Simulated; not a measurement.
Consider the ligand exchange at the Al–C bond: `[SiH3][CH2][AlH][Cl]` + `[SiH3]N[SiH3]` → `[SiH3][N]([SiH3])[AlH][Cl]` + `C[SiH3]`.

Computed with an electronic-structure code on PBE0-D4/def2-TZVP structures; ΔE is electronic, products minus reactants. CCSD(T)/CBS is the MP2 limit (def2-TZVPP, def2-QZVPP) plus CCSD(T) − MP2 in def2-TZVPP, frozen cores. This one scheme is used for every species. Functionals use def2-TZVPP. Each species was taken in one conformer, which may not be the lowest.

`[SiH3][CH2][AlH][Cl]`:

Cartesian coordinates in Å:
```
Si 0.556 0.892 -1.023
C 0.407 -0.694 -0.044
Al -1.071 -0.712 1.205
Cl -0.789 0.192 3.081
H 0.823 2.036 -0.111
H 1.646 0.828 -2.034
H -0.721 1.169 -1.741
H 0.289 -1.524 -0.749
H 1.345 -0.840 0.504
H -2.485 -1.345 0.912
```

`[SiH3]N[SiH3]`:

Cartesian coordinates in Å:
```
Si 1.057 0.762 0.860
N -0.279 -0.269 0.500
Si -0.964 -0.662 -1.034
H 1.407 1.485 -0.388
H 2.251 0.006 1.331
H 0.705 1.737 1.928
H -0.681 -0.752 1.292
H -0.353 0.244 -2.037
H -2.441 -0.478 -1.020
H -0.701 -2.073 -1.433
```

`[SiH3][N]([SiH3])[AlH][Cl]`:

```xyz
12

Si    0.339    1.596    0.128
N    -0.108   -0.088    0.058
Si    0.882   -1.137   -0.910
Al   -1.521   -0.718    0.939
Cl   -2.599    0.690    2.055
H     1.555    1.772   -0.712
H    -0.741    2.467   -0.403
H     0.652    2.017    1.518
H     0.894   -0.708   -2.334
H     0.321   -2.512   -0.823
H     2.287   -1.157   -0.422
H    -1.960   -2.221    0.906
```

`C[SiH3]`:

Cartesian coordinates in Å:
```
C -0.765 -0.262 -0.566
Si 0.685 0.235 0.507
H -1.699 0.141 -0.167
H -0.858 -1.349 -0.613
H -0.641 0.113 -1.584
H 0.808 1.716 0.572
H 1.956 -0.314 -0.040
H 0.514 -0.280 1.893
```

```
           level  ΔE (kJ/mol)  difference from CCSD(T)/CBS
          PBE-D4        -88.4                          6.2
          B97M-V        -92.7                          1.9
         PBE0-D4        -89.4                          5.2
      r2SCAN0-D4        -93.8                          0.8
        BHLYP-D4        -97.7                         -3.1
            BLYP        -85.1                          9.5
         r2SCAN0        -92.5                          2.1
CCSD(T)/def2-SVP       -100.5                         -5.9
  MP2/def2-QZVPP        -97.2                         -2.6
  CCSD/CBS(def2)        -93.3                          1.3
     CCSD(T)/CBS        -94.6                            0
```

Largest T1 diagnostic among the species: 0.011.

Leaving LDA and LC-ωPBE aside and taking each functional with its dispersion term where it has one, the values spread over 9.4 kJ/mol, from BHLYP-D4 to PBE-D4. LDA lies −5.4 kJ/mol from PBE without D4. The D4 term adds −7.6 kJ/mol with B3LYP and −4.1 kJ/mol with PBE0; it sums over pairs of atoms, weighted by their polarisabilities, and B3LYP, whose exchange is more repulsive, gets the larger term. In def2-TZVPP, CCSD(T) changes the Hartree–Fock value by −4.8 kJ/mol (the triples alone add −1.2 kJ/mol) and MP2 changes it by −6.6 kJ/mol.

B3LYP here is the variant with VWN-RPA as its local correlation; programs differ in this.

CCSD(T)/CBS has its own doubt, a few kJ/mol and more with outer-core shells, so smaller differences from it don't rank the levels.

Wall times of runs on species here (8 to 12 atoms): CCSD(T)/def2-SVP single point (4 runs), 0.35 to 8.5 s each on 2 to 4 threads; LC-wPBE/def2-TZVPP single point (4 runs), 0.75 to 8.5 s each on 2 to 4 threads, plus one NVIDIA H100 GPU for one of the runs; BHLYP-D4/def2-TZVPP single point (4 runs), 0.7 to 11 s each on 2 to 4 threads, plus one NVIDIA H100 GPU for one of the runs; CCSD(T)/def2-TZVPP single point (4 runs), 3.9 s to 6.2 min each on 2 to 4 threads, plus one NVIDIA H100 GPU for 2 of the runs; MP2/def2-QZVPP single point (2 runs), 9.5 to 47 s each on 2 threads, plus one NVIDIA H100 GPU for one of the runs; PBE0-D4/def2-TZVP vibrational analysis (4 runs), 18 s to 5.2 min each on 2 to 4 threads, plus one NVIDIA H100 GPU for one of the runs. They ran on various AMD EPYC, Arm Neoverse and Intel Xeon processors (where recorded). Some hosts and some GPUs were shared, and the program was a development build.
